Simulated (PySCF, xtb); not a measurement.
Ga(F)(OH)2(OH2) (FGaH4O3), SMILES O.[OH][Ga]([OH])[F] (of its parts, which are bonded in the computed structure), neutral, multiplicity 1.

GFN2-xTB in xtb at its own geometry gives an orbital gap of 5.82 eV and a dipole moment of 3.05 D.

Geometry: ωB97X-D3(BJ)/def2-SVP. The structure was generated by enumeration; whether it is a known compound was not checked. Other conformers were not sampled.

Problem. What does PBE0/def2-TZVP run with PySCF give? (An estimate is asked for; the answer gives what the named calculation found.)

Solution. gap 8.15 eV (levels -8.66 and -0.51 eV), dipole 2.22 D.
